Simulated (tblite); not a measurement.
Compound: C₃H₁₀BFSi₂.
SMILES with atom numbers: `[F:1][C@@H:2]1[CH2:3][Si@H:4]1[BH:5][CH2:6][SiH3:7]` (hydrogens: H8 on C2; H9, H10 on C3; H11 on Si4; H12 on B5; H13, H14 on C6; H15, H16, H17 on Si7)

Computed with GFN2-xTB (tblite), gas phase: L-BFGS steps from a force-field or distance-geometry start until the largest atomic force falls under 0.01 eV/Å.

The end geometry, which sets the zero of energy:
```
atom  x, y, z in Å
F1     -2.8037   -0.6327   -1.5540
C2     -1.8334   -0.5835   -0.5840
C3     -2.3117   -0.2574    0.8002
Si4    -1.2269    1.1329    0.0478
B5      0.6109    1.3152    0.5726
C6      1.4657    0.0885    0.9877
Si7     2.4300   -0.5434   -0.5506
H8     -1.1724   -1.4338   -0.7169
H9     -1.9284   -0.8856    1.5915
H10    -3.3764   -0.1001    0.8845
H11    -2.1453    2.1260   -0.5173
H12     1.1314    2.3695    0.5485
H13     0.8901   -0.7613    1.3565
H14     2.2263    0.3201    1.7342
H15     3.3374    0.4949   -1.0426
H16     3.2050   -1.7130   -0.1256
H17     1.4945   -0.9241   -1.6104
```

Question: These geometries come from the run, each turned onto the end geometry. Order them by energy, lowest first.
A.
```
atom  x, y, z in Å
F1     -2.7449   -0.5991   -1.6023
C2     -1.8057   -0.5561   -0.6013
C3     -2.3313   -0.2362    0.7687
Si4    -1.2041    1.1464    0.0675
B5      0.6234    1.2988    0.6387
C6      1.4769    0.0590    1.0153
Si7     2.3945   -0.5584   -0.5606
H8     -1.1516   -1.4148   -0.7099
H9     -1.9882   -0.8758    1.5703
H10    -3.3970   -0.0677    0.8061
H11    -2.0822    2.1662   -0.5163
H12     1.1464    2.3530    0.6688
H13     0.9067   -0.7951    1.3836
H14     2.2602    0.2738    1.7438
H15     3.0179    0.5615   -1.2712
H16     3.4221   -1.5123   -0.1246
H17     1.4498   -1.2309   -1.4546
```
B.
```
atom  x, y, z in Å
F1     -2.8963   -0.3989   -1.6262
C2     -1.8659   -0.4726   -0.7208
C3     -2.2656   -0.3302    0.7207
Si4    -1.2168    1.1456    0.0981
B5      0.6302    1.3219    0.5923
C6      1.5069    0.1257    1.0484
Si7     2.3863   -0.6381   -0.4837
H8     -1.2139   -1.2917   -1.0114
H9     -1.8490   -1.0634    1.3971
H10    -3.3252   -0.1844    0.8672
H11    -2.1494    2.2131   -0.2854
H12     1.1402    2.3790    0.5441
H13     0.9540   -0.6861    1.5272
H14     2.3031    0.4247    1.7331
H15     2.8985    0.3987   -1.3793
H16     3.5059   -1.4419    0.0222
H17     1.4499   -1.4890   -1.2214
```
C.
```
atom  x, y, z in Å
F1     -3.4523    0.3283   -1.2890
C2     -2.1598    0.0471   -0.9061
C3     -2.0283   -0.7201    0.4118
Si4    -1.3542    1.0683    0.4862
B5      0.5638    1.2344    0.1926
C6      1.5965    0.4160    1.0311
Si7     2.4801   -0.8547   -0.0774
H8     -1.6466   -0.3428   -1.7826
H9     -1.3413   -1.5655    0.3909
H10    -2.9649   -1.0310    0.8645
H11    -2.3131    2.0805    0.9377
H12     0.9580    1.8922   -0.7077
H13     1.1568   -0.0977    1.8931
H14     2.3793    1.0811    1.4103
H15     3.1593   -0.1577   -1.1709
H16     3.4613   -1.5670    0.7464
H17     1.4985   -1.7992   -0.6088
```
D.
```
atom  x, y, z in Å
F1     -3.4599    0.2356   -1.3380
C2     -2.1793   -0.1252   -0.9815
C3     -2.0423   -0.7275    0.4055
Si4    -1.2561    0.9998    0.2707
B5      0.6451    1.3720    0.3288
C6      1.6788    0.4833    1.0660
Si7     2.3955   -0.8461   -0.1201
H8     -1.7318   -0.6429   -1.8260
H9     -1.4224   -1.6136    0.4477
H10    -2.9772   -0.8705    0.9276
H11    -2.2622    1.9884    0.6742
H12     1.0469    2.3580   -0.1695
H13     1.2741   -0.0711    1.9144
H14     2.5438    1.0453    1.4230
H15     3.0872   -0.2304   -1.2548
H16     3.3462   -1.6474    0.6569
H17     1.3069   -1.6955   -0.6030
```
E.
```
atom  x, y, z in Å
F1     -2.8778   -0.3273   -1.6698
C2     -1.8495   -0.4246   -0.7633
C3     -2.2266   -0.3852    0.6912
Si4    -1.2489    1.1678    0.1463
B5      0.6089    1.3689    0.5929
C6      1.5160    0.1897    1.0374
Si7     2.3446   -0.6905   -0.4527
H8     -1.1718   -1.1990   -1.1088
H9     -1.7317   -1.1161    1.3191
H10    -3.2852   -0.3221    0.8966
H11    -2.1946    2.2292   -0.1934
H12     1.0836    2.4461    0.5535
H13     0.9763   -0.6058    1.5542
H14     2.3314    0.5077    1.6896
H15     2.9061    0.2399   -1.4372
H16     3.4276   -1.5061    0.1115
H17     1.3847   -1.5603   -1.1449
```

Answer: A (0.009 eV), B (0.022 eV), E (0.037 eV), D (0.137 eV), C (0.281 eV).

In the order of the answer:

```tsv
step	E above end (eV)	largest force (eV/Å)	rms force component (eV/Å)	rms distance from end (Å)	rms bond change (Å)	bond most changed (Å)
152	0.009	0.06	0.017	0.158	0.001	C6–Si7 +0.003
119	0.022	0.09	0.031	0.290	0.002	C3–Si4 -0.003
112	0.037	0.16	0.048	0.355	0.003	Si7–H17 +0.005
51	0.137	0.08	0.028	0.919	0.008	Si4–B5 +0.018
8	0.281	0.56	0.123	1.020	0.013	C2–C3 +0.030
```

The cost below is that of the whole relaxation. On one thread, Arm Neoverse N1 (aarch64), no GPU, shared host with 64 logical CPUs at a one-minute load of 60, this took 2.5 s wall.
